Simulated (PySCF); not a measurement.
## Correlation energy of Al- (aluminium, charge -1)

[Ne] 3s2 3p2, high-spin 3P determinant. Calculation: PySCF 2.14, in aug-cc-pV(T+d)Z (6s5p4d2f, 55 functions); no relativity, point nucleus. Frozen: [Ne]; 4 electrons correlated.

```json
{"level": "CCSD", "correlation energy (mhartree)": "-64.38"}
{"level": "(T)", "correlation energy (mhartree)": "-3.03"}
{"level": "CCSD(T)", "correlation energy (mhartree)": "-67.41"}
```

Diagnostics: T1 = 0.018, D1 = 0.0417, largest double amplitude 0.094.

Cost of the coupled-cluster step: roughly 1.9 core-seconds, for 4 correlated electrons.
